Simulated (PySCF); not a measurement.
Mapped SMILES: `[CH2:1]=[C:2]([CH3:3])[Ge@@H:4]([CH3:5])[F:6]`. Each H is labelled by its parent atom. Ha(C1) is cis to C3; Hb(C1) is trans to C3.

Geometry: PBE0-D3(BJ)/def2-SVP; GIAO absolute shieldings from PySCF, gas phase, non-relativistic, averaged over equivalent atoms.

At PBE0/pcSseg-1 (171 basis functions, 18 s wall time on 1 thread of an Arm Neoverse V2, shared host):
| atoms | σ (ppm) |
| --- | --- |
| C2 | 33.5 |
| C1 | 48.7 |
| C3 | 161.1 |
| C5 | 184.7 |
| Ge4 | 1269.9 |
| F6 | 412.8 |
| Ha(C1) | 25.15 |
| Hb(C1) | 25.17 |
| H(Ge4) | 25.76 |
| H(C3) | 29.36 |
| H(C5) | 30.75 |

Q: What do these become at PBE/pcSseg-2?

A: 
```json
{"atoms": "C2", "σ at PBE/pcSseg-2": "19.7", "change": "-13.8"}
{"atoms": "C1", "σ at PBE/pcSseg-2": "44.7", "change": "-4.0"}
{"atoms": "C3", "σ at PBE/pcSseg-2": "154.6", "change": "-6.5"}
{"atoms": "C5", "σ at PBE/pcSseg-2": "179.3", "change": "-5.4"}
{"atoms": "Ge4", "σ at PBE/pcSseg-2": "1212.8", "change": "-57.1"}
{"atoms": "F6", "σ at PBE/pcSseg-2": "393.4", "change": "-19.4"}
{"atoms": "Ha(C1)", "σ at PBE/pcSseg-2": "25.15", "change": "+0.00"}
{"atoms": "Hb(C1)", "σ at PBE/pcSseg-2": "25.13", "change": "-0.04"}
{"atoms": "H(Ge4)", "σ at PBE/pcSseg-2": "25.36", "change": "-0.40"}
{"atoms": "H(C3)", "σ at PBE/pcSseg-2": "29.17", "change": "-0.19"}
{"atoms": "H(C5)", "σ at PBE/pcSseg-2": "30.68", "change": "-0.07"}
```

The largest change is at Ge4 (germanium bonded to 2 C, F, H). Cost: 369 basis functions, 79 s wall time on 1 thread of an Arm Neoverse V2, shared host. The order of the carbon signals is the same at both levels.

Relativistic effects, spin–orbit coupling among them, are left out; they matter for Ge and for the light atoms bonded to it.
